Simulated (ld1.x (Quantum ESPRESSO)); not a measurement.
# An odd input for ld1.x (Quantum ESPRESSO) 7.5 (plutonium)

Command:

```bash
ld1.x < Pu.in > Pu.out
```

Input:

```
&input
   title='Pu', zed=94., rel=0, dft='PZ', iswitch=3,
   config='[Rn] 5f6 6d0 7s2 7p0',
   nld=4, rlderiv=2.60, eminld=-10.0, emaxld=5.0, deld=0.04
 /
 &inputp
   pseudotype=2, tm=.true., lloc=-1, rcloc=2.25,
   nlcc=.false.,
   file_pseudopw='Pu.UPF', file_wfcaegen='ae.wfc', file_wfcncgen='nc.wfc', file_beta='beta', file_chi='chi'
 /
4
6S  1  0   2.00   0.00  1.65  1.65  0.0
6P  2  1   6.00   0.00  2.40  2.40  0.0
5D  3  2  10.00   0.00  1.40  1.40  0.0
5F  4  3   6.00   0.00  1.35  1.35  0.0
 &test
   configts(1)='5d10 5f6 6s2 6p6 6d0 7s2 7p0'
 /
```

This is an input that runs to its end, with one change: rel changed from 1 to 0.

Task: How does the run end?

Result: The program runs through. The occupied levels of the test differ from the all-electron ones by at most 0.00022 Ry (unchanged input: 0.01251 Ry). All-electron levels move: 5d -8.140 Ry (was -7.791), 5f -0.615 Ry (was -0.156), 6s -2.584 Ry (was -3.620), 6p -1.552 Ry (was -1.656).

```
       Warning: n=3, l=2 expected 0 nodes, found 1
       Setting wfc to zero for this iteration
       (This warning will only be printed once per wavefunction)

     Computing logarithmic derivative in   2.58694
     Computing the partial wave expansion
     R is outside the sphere for l=    0 j= 0.00
     R is outside the sphere for l=    1 j= 0.00
     R is outside the sphere for l=    2 j= 0.00
     R is outside the sphere for l=    3 j= 0.00

     ---------------------- Testing the pseudopotential ----------------------

     Pu

     atomic number is 94.00   valence charge is 26.00
     dft =PZ   lsd =0 sic =0 latt =0  beta=0.20 tr2=1.0E-14
     mesh =1293 r(mesh) = 100.15362 xmin = -7.00 dx = 0.01250

     n l     nl             e AE (Ry)        e PS (Ry)    De AE-PS (Ry)
     3 2     5D   1(10.00)       -8.14034       -8.14034       -0.00000
     4 3     5F   1( 6.00)       -0.61530       -0.61530       -0.00000
     1 0     6S   1( 2.00)       -2.58450       -2.58450       -0.00000
     2 1     6P   1( 6.00)       -1.55240       -1.55240       -0.00000
     4 2     6D   1( 0.00)       -0.21036       -0.12147       -0.08889  !
     2 0     7S   1( 2.00)       -0.24530       -0.24552        0.00022
     3 1     7P   1( 0.00)       -0.10207       -0.10336        0.00129

     eps = 3.6E-15  iter = 14

     Etot =  -54005.283543 Ry,  -27002.641772 Ha, -734779.314908 eV
     Etotps =  -526.411013 Ry,    -263.205507 Ha,   -7162.186704 eV

     Ekin =     255.557579 Ry,     127.778790 Ha,    3477.037999 eV
     Encl =    -992.665998 Ry,    -496.332999 Ha,  -13505.908937 eV
     Ehrt =     438.386021 Ry,     219.193011 Ha,    5964.545673 eV
     Ecxc =     -38.302506 Ry,     -19.151253 Ha,    -521.132144 eV
     Epseu=    -189.386110 Ry,     -94.693055 Ha,   -2576.729295 eV

     ---------------------- End of pseudopotential test ----------------------
```

Cost: of two timed runs behind this, the shorter needed 0.79 s of wall time and the longer 7 s, on one thread (processor not recorded).
